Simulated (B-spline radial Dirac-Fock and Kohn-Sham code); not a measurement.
## Scattering functions of Md³¹⁺

System: mendelevium as Md³¹⁺ in the configuration 1s2 2s2 2p6 3s2 3p6 3d10 4s2 4p6 4d10 4f14 5s2 5p6 5d2.

The computed values come from a radial atomic solver: configuration-average Dirac-Fock orbitals. f₀ is the Fourier transform of the spherical electron density, S the Waller-Hartree incoherent function, and s = sin θ/λ.

| s (Å⁻¹) | f₀ | S |
| --- | --- | --- |
| 0 | 70.000 | 0.000 |
| 0.05 | 69.865 | 0.114 |
| 0.06 | 69.806 | 0.164 |
| 0.08 | 69.655 | 0.290 |
| 0.1 | 69.463 | 0.450 |
| 0.13 | 69.096 | 0.753 |
| 0.16 | 68.640 | 1.126 |
| 0.21 | 67.689 | 1.889 |
| 0.26 | 66.518 | 2.803 |
| 0.33 | 64.554 | 4.275 |
| 0.42 | 61.587 | 6.377 |
| 0.52 | 57.899 | 8.832 |
| 0.66 | 52.453 | 12.270 |
| 0.83 | 46.029 | 16.286 |
| 1.05 | 38.770 | 21.077 |
| 1.33 | 31.526 | 26.238 |
| 1.68 | 24.901 | 31.400 |
| 2.12 | 19.221 | 36.884 |
| 2.67 | 15.127 | 42.832 |
| 3.38 | 12.305 | 48.942 |
| 4.26 | 9.617 | 53.997 |
| 5.38 | 6.930 | 58.073 |
| 6.79 | 5.215 | 61.448 |

f₀ starts at the number of electrons, 70, and has fallen to half at s ≈ 1.20 Å⁻¹. The sum of ⟨r²⟩ over the electrons is 7.348 bohr².
